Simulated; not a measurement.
Values are calculated unless marked as measured or tabulated.
Species: Mg4+. Configuration: [He] 2p4 3s2 (not the ground configuration).

Code: a radial shooting solver on a logarithmic mesh with Libxc functionals. Model: Dirac Kohn-Sham, LDA (Slater exchange, Perdew-Wang correlation), spin-unpolarised, spherical densities, finite nucleus; open shells fill j = l - 1/2 first; Fermi nuclear charge, rms radius 3.057 fm.

Energy parts (hartree):
part                      energy
total                 -182.34908
kinetic                182.54308
electron-nucleus      -408.19369
Hartree                 54.91814
exchange-correlation   -11.61662

Orbitals (lengths in bohr, moments of r in powers of bohr; r(90%) holds 90 % of the orbital's charge):
[
 {"orbital": "1s1/2", "occ.": "2", "eigenvalue (hartree)": "-51.55204", "<1/r>": "11.61", "<r^4>": "0.001369", "<r^2>": "0.02301", "r(90%)": "0.234"},
 {"orbital": "2s1/2", "occ.": "0", "eigenvalue (hartree)": "-7.05160", "<1/r>": "2.366", "<r^4>": "0.3626", "<r^2>": "0.4550", "r(90%)": "0.964"},
 {"orbital": "2p1/2", "occ.": "2", "eigenvalue (hartree)": "-5.98974", "<1/r>": "2.289", "<r^4>": "0.3112", "<r^2>": "0.3907", "r(90%)": "0.925"},
 {"orbital": "2p3/2", "occ.": "2", "eigenvalue (hartree)": "-5.97452", "<1/r>": "2.281", "<r^4>": "0.3138", "<r^2>": "0.3925", "r(90%)": "0.927"},
 {"orbital": "3s1/2", "occ.": "2", "eigenvalue (hartree)": "-2.06592", "<1/r>": "0.8266", "<r^4>": "16.73", "<r^2>": "3.349", "r(90%)": "2.51"},
 {"orbital": "3p1/2", "occ.": "0", "eigenvalue (hartree)": "-1.78714", "<1/r>": "0.7801", "<r^4>": "19.76", "<r^2>": "3.579", "r(90%)": "2.62"},
 {"orbital": "3p3/2", "occ.": "0", "eigenvalue (hartree)": "-1.78452", "<1/r>": "0.7786", "<r^4>": "19.86", "<r^2>": "3.589", "r(90%)": "2.62"}
]

The highest occupied level is 3s1/2 at -56.217 eV. The configuration is held as typed, so some empty levels lie below it. Summed over all electrons, <r^2> = 8.310 bohr^2, which gives a Langevin (diamagnetic) susceptibility term of -6.58 x 10^-6 cm^3/mol.

Cost: the calculation behind this needed 0.07 s on one thread (processor not recorded).
